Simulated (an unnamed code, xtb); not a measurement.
## Isomers of C5H3BFN in order of energy

9 gas-phase structures of C5H3BFN, from a drawn sample of its isomers (lower ones may exist). Each was relaxed with GFN2-xTB:

A. `N#CC1=C(F)C=CB1`, a singlet
B. `N#CC1=CBC=C1F`, a singlet
C. `N#CC1=CC=CB1F`, a singlet
D. `N#CC1=CC=C(F)B1`, a singlet
E. `N#CC1=CBC(F)=C1`, a singlet
F. `N#CC1=CC(F)=CB1`, a singlet
G. `N#CC1=CB(F)C=C1`, a singlet
H. `N#CC1=C(F)BC=C1`, a singlet
I. `N#CB1C=CC(F)=C1`, a singlet

Problem. Which do you expect lowest at r2SCAN-D4/def2-SVP, and how would the others follow?

Solution. Calculated order at r2SCAN-D4/def2-SVP: C (0.0), G (10.7), I (159.0), F (205.3), A (205.8), B (217.3), D (233.4), H (241.6), E (246.5) kJ/mol. Less than 1 kcal/mol parts F and A, so the order within that pair means little.

Energies above the lowest of each column, in kJ/mol; the last columns are at B3LYP/def2-SVP geometries and were run for some of them only (a dash: not run or not comparable):

```json
{"structure": "C", "GFN2-xTB": "0.0", "HF/STO-3G": "0.0", "r2SCAN-D4/def2-SVP": "0.0", "B3LYP/def2-SVP": "0.0", "CCSD(T)/def2-SVP": "0.0"}
{"structure": "G", "GFN2-xTB": "6.8", "HF/STO-3G": "8.5", "r2SCAN-D4/def2-SVP": "10.7", "B3LYP/def2-SVP": "10.0", "CCSD(T)/def2-SVP": "5.9"}
{"structure": "I", "GFN2-xTB": "160.1", "HF/STO-3G": "133.7", "r2SCAN-D4/def2-SVP": "159.0", "B3LYP/def2-SVP": "–", "CCSD(T)/def2-SVP": "–"}
{"structure": "F", "GFN2-xTB": "123.0", "HF/STO-3G": "186.5", "r2SCAN-D4/def2-SVP": "205.3", "B3LYP/def2-SVP": "–", "CCSD(T)/def2-SVP": "–"}
{"structure": "A", "GFN2-xTB": "127.4", "HF/STO-3G": "179.4", "r2SCAN-D4/def2-SVP": "205.8", "B3LYP/def2-SVP": "–", "CCSD(T)/def2-SVP": "–"}
{"structure": "B", "GFN2-xTB": "135.6", "HF/STO-3G": "192.6", "r2SCAN-D4/def2-SVP": "217.3", "B3LYP/def2-SVP": "–", "CCSD(T)/def2-SVP": "–"}
{"structure": "D", "GFN2-xTB": "132.1", "HF/STO-3G": "201.2", "r2SCAN-D4/def2-SVP": "233.4", "B3LYP/def2-SVP": "–", "CCSD(T)/def2-SVP": "–"}
{"structure": "H", "GFN2-xTB": "142.6", "HF/STO-3G": "206.6", "r2SCAN-D4/def2-SVP": "241.6", "B3LYP/def2-SVP": "–", "CCSD(T)/def2-SVP": "–"}
{"structure": "E", "GFN2-xTB": "140.6", "HF/STO-3G": "213.9", "r2SCAN-D4/def2-SVP": "246.5", "B3LYP/def2-SVP": "–", "CCSD(T)/def2-SVP": "–"}
```

Every level run on C puts it lowest or level with the lowest. Frequencies (GFN2-xTB) were run for C, G alone.

Over these structures GFN2-xTB departs from r2SCAN-D4/def2-SVP by 40.2 kJ/mol on average once a common shift is removed. The r2SCAN-D4/def2-SVP energy: about 2.9 s on a shared host (unnamed code).

Hardware for the timed runs behind this: 2 threads of Arm Neoverse V2. The machines were shared, and the unnamed code was a development build.
